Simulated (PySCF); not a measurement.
Bonding in `C[SiH2]NC(=O)[C@@H](C)O[SiH3]`

C4H13NO2Si2.
Atom-mapped SMILES: `[CH3:1][SiH2:2][NH:3][C:4](=[O:5])[C@@H:6]([CH3:7])[O:8][SiH3:9]` (hydrogens: H10, H11, H12 on C1; H13, H14 on Si2; H15 on N3; H16 on C6; H17, H18, H19 on C7; H20, H21, H22 on Si9)

Structure used (GFN2-xTB), in Å, numbered top down from 1:
```xyz
22
C4H13NO2Si2 angstrom
C      3.777   -0.691   -0.118
Si     2.320    0.525   -0.098
N      0.914   -0.539   -0.202
C     -0.246    0.121   -0.223
O     -0.241    1.339   -0.178
C     -1.541   -0.663   -0.264
C     -1.795   -1.235    1.139
O     -2.592    0.134   -0.660
Si    -2.707    1.765   -0.609
H      3.746   -1.384    0.718
H      3.810   -1.277   -1.032
H      4.712   -0.146   -0.051
H      2.233    1.236    1.175
H      2.333    1.386   -1.275
H      0.915   -1.544   -0.261
H     -1.443   -1.489   -0.988
H     -1.861   -0.412    1.847
H     -0.996   -1.909    1.437
H     -2.741   -1.771    1.141
H     -2.499    2.342    0.716
H     -4.136    1.778   -0.934
H     -1.974    2.453   -1.668
```

Bond orders from the PBE0/pcSseg-1 density (PySCF). One conformer (not necessarily the lowest) at the GFN2-xTB geometry, without solvent, vibrations or thermal averaging.

**Question.** Where do the orders between heavy atoms depart from those drawn in the SMILES?

**Answer.** The largest departure is 0.265, at C4–O5 (drawn double, 1.735). Drawn single, order above 1.12: N3–C4 (1.177). Drawn single, order below 0.88: Si2–N3 (0.810).

**Question.** Set the Mayer orders of the bonds beside their lengths.

**Answer.** 
```json
{"bond": "C1–Si2", "drawn as": "single", "length (Å)": "1.898", "Mayer order": "0.940"}
{"bond": "Si2–N3", "drawn as": "single", "length (Å)": "1.766", "Mayer order": "0.810"}
{"bond": "N3–C4", "drawn as": "single", "length (Å)": "1.336", "Mayer order": "1.177"}
{"bond": "C4–O5", "drawn as": "double", "length (Å)": "1.218", "Mayer order": "1.735"}
{"bond": "C4–C6", "drawn as": "single", "length (Å)": "1.515", "Mayer order": "0.936"}
{"bond": "C6–C7", "drawn as": "single", "length (Å)": "1.536", "Mayer order": "1.009"}
{"bond": "C6–O8", "drawn as": "single", "length (Å)": "1.377", "Mayer order": "0.911"}
{"bond": "O8–Si9", "drawn as": "single", "length (Å)": "1.636", "Mayer order": "0.901"}
{"bond": "C1–H10", "drawn as": "single", "length (Å)": "1.086", "Mayer order": "0.958"}
{"bond": "C1–H11", "drawn as": "single", "length (Å)": "1.087", "Mayer order": "0.958"}
{"bond": "C1–H12", "drawn as": "single", "length (Å)": "1.084", "Mayer order": "0.963"}
{"bond": "Si2–H13", "drawn as": "single", "length (Å)": "1.460", "Mayer order": "0.943"}
{"bond": "Si2–H14", "drawn as": "single", "length (Å)": "1.459", "Mayer order": "0.943"}
{"bond": "N3–H15", "drawn as": "single", "length (Å)": "1.006", "Mayer order": "0.918"}
{"bond": "C6–H16", "drawn as": "single", "length (Å)": "1.102", "Mayer order": "0.933"}
{"bond": "C7–H17", "drawn as": "single", "length (Å)": "1.087", "Mayer order": "0.957"}
{"bond": "C7–H18", "drawn as": "single", "length (Å)": "1.087", "Mayer order": "0.957"}
{"bond": "C7–H19", "drawn as": "single", "length (Å)": "1.087", "Mayer order": "0.962"}
{"bond": "Si9–H20", "drawn as": "single", "length (Å)": "1.460", "Mayer order": "0.924"}
{"bond": "Si9–H21", "drawn as": "single", "length (Å)": "1.466", "Mayer order": "0.913"}
{"bond": "Si9–H22", "drawn as": "single", "length (Å)": "1.459", "Mayer order": "0.923"}
```

By pair of heavy elements: C–O: lowest C6–O8 (0.911, 1.377 Å), highest C4–O5 (1.735, 1.218 Å). C–C: lowest C4–C6 (0.936, 1.515 Å), highest C6–C7 (1.009, 1.536 Å); in 1 of the 1 pairs the longer bond (by over 0.003 Å) has the higher order (by 0.02 or more).

**Question.** Sum the orders of all bonds at each heavy atom with more than one neighbour and set the sums beside the valence in the SMILES.

**Answer.** C1 3.819 (drawn 4), Si2 3.636 (drawn 4), N3 2.905 (drawn 3), C4 3.848 (drawn 4), C6 3.789 (drawn 4), C7 3.885 (drawn 4), O8 1.812 (drawn 2), Si9 3.661 (drawn 4). Orders between atoms that aren't bonded are not in these sums.

For a closed shell the Mayer order of atoms A and B is Σ (PS)μν (PS)νμ over the basis functions μ on A and ν on B, with P the density and S the overlap matrix.

Time and hardware: the PBE0/pcSseg-1 NMR shielding run behind this (22 atoms in its input) took 58 s on one thread of Arm Neoverse V1, with a peak memory of 1.1 GiB. The host was shared with other jobs.
